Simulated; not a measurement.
`CC(C)BS` + NH₃ → `CC(C)BN` + H₂S  (ligand exchange at a B–S bond)

Calculated with an electronic-structure code (gas phase, PBE0-D4/def2-TZVP geometries, no zero-point term in ΔE). CBS: MP2 limit from def2 TZ/QZ plus the TZ coupled-cluster correction, frozen cores. This one scheme is used for every species. Functionals use def2-TZVPP. Each species was taken in one conformer, which may not be the lowest.

| level | ΔE (kJ/mol) |
| --- | --- |
| revPBE | -36.1 |
| CAM-B3LYP | -51.6 |
| CCSD(T)/def2-SVP | -51.5 |
| MP2/def2-QZVPP | -37.3 |

(1) What does CCSD(T)/CBS give? (Best estimate.)

Largest T1 diagnostic among the species: 0.012.

Results:

(1) The program gave: -39.5 kJ/mol. The listed levels differ from it by 3.4, -12.1, -12.0, 2.2 kJ/mol.

In def2-TZVPP, CCSD(T) changes the Hartree–Fock value by +9.6 kJ/mol (the triples alone add +2.8 kJ/mol) and MP2 changes it by +12.8 kJ/mol. The D4 term adds +3.3 kJ/mol with B3LYP and +1.8 kJ/mol with PBE0; it sums over pairs of atoms, weighted by their polarisabilities, and B3LYP, whose exchange is more repulsive, gets the larger term.

B3LYP here is the variant with VWN-RPA as its local correlation; programs differ in this.

CCSD(T)/CBS has its own doubt, a few kJ/mol and more with outer-core shells, so smaller differences from it don't rank the levels.

Wall times of runs on species here (3 to 15 atoms): PBE0-D4/def2-TZVPP single point (4 runs), 0.25 to 3.8 s each; CCSD(T)/def2-TZVPP single point (4 runs), 0.3 s to 14 min each. They ran on 2 to 4 threads of AMD EPYC 7R13 or Arm Neoverse V1 (where recorded). Some hosts were shared, so the times are rough. The program was a development build.
